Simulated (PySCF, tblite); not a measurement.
Isomers of C4H8F3NSi. Level: GFN2-xTB in tblite, geometry and Hessian alike; calculated harmonic values, unscaled, isolated species. This tight-binding method is rough: wavenumbers can miss measured ones by several per cent, in bad cases by 10 to 20. Modes of hydrogen on silicon can be 10 to 20 % off. One conformer each.

Electronic energies: PBE0/pcSseg-1 single points on the GFN2-xTB geometries (PySCF, gas phase).

```json
{"SMILES": "FC[Si@@H]1C[C@@H](C(F)F)N1", "electronic energy, lowest = 0 (kJ/mol)": "0.0"}
{"SMILES": "CN[C@@H]1[SiH2][C@@]1(F)C(F)F", "electronic energy, lowest = 0 (kJ/mol)": "172.2"}
{"SMILES": "NC[C@@H]1[SiH2][C@@]1(F)C(F)F", "electronic energy, lowest = 0 (kJ/mol)": "146.9"}
```

Question: How do GFN2-xTB zero-point energies change the relative energies?

Answer: 
```json
{"SMILES": "FC[Si@@H]1C[C@@H](C(F)F)N1", "ZPE (kJ/mol)": "314.5", "of it from modes above 1550 cm⁻¹": "140.9", "electronic (kJ/mol)": "0.0", "with ZPE, lowest = 0 (kJ/mol)": "0.0", "lowest mode (cm⁻¹)": "22", "rings": "1"}
{"SMILES": "NC[C@@H]1[SiH2][C@@]1(F)C(F)F", "ZPE (kJ/mol)": "306.9", "of it from modes above 1550 cm⁻¹": "149.0", "electronic (kJ/mol)": "146.9", "with ZPE, lowest = 0 (kJ/mol)": "139.3", "lowest mode (cm⁻¹)": "1i", "rings": "1"}
{"SMILES": "CN[C@@H]1[SiH2][C@@]1(F)C(F)F", "ZPE (kJ/mol)": "305.1", "of it from modes above 1550 cm⁻¹": "136.7", "electronic (kJ/mol)": "172.2", "with ZPE, lowest = 0 (kJ/mol)": "162.8", "lowest mode (cm⁻¹)": "25", "rings": "1"}
```

The zero-point energies span 9.4 kJ/mol, from `CN[C@@H]1[SiH2][C@@]1(F)C(F)F` to `FC[Si@@H]1C[C@@H](C(F)F)N1`. Slightly imaginary modes are left out of the zero-point energy: `NC[C@@H]1[SiH2][C@@]1(F)C(F)F` 0.5i cm⁻¹. The order is unchanged.

Question: And how do the electronic energies of GFN2-xTB itself compare?

Answer: `FC[Si@@H]1C[C@@H](C(F)F)N1` 0.0; `NC[C@@H]1[SiH2][C@@]1(F)C(F)F` 153.1; `CN[C@@H]1[SiH2][C@@]1(F)C(F)F` 155.2 kJ/mol, lowest = 0. Against the energies above, taken from the same isomer `FC[Si@@H]1C[C@@H](C(F)F)N1`, the largest difference is 17.0 kJ/mol.

Wall time of the runs with 17 atoms in the input: PBE0/pcSseg-1 NMR shielding in PySCF (3 runs), 65 to 85 s each. They ran on one thread of Arm Neoverse N1 or Intel Xeon at 2.5 GHz. The hosts were shared with other jobs, which can slow a run.
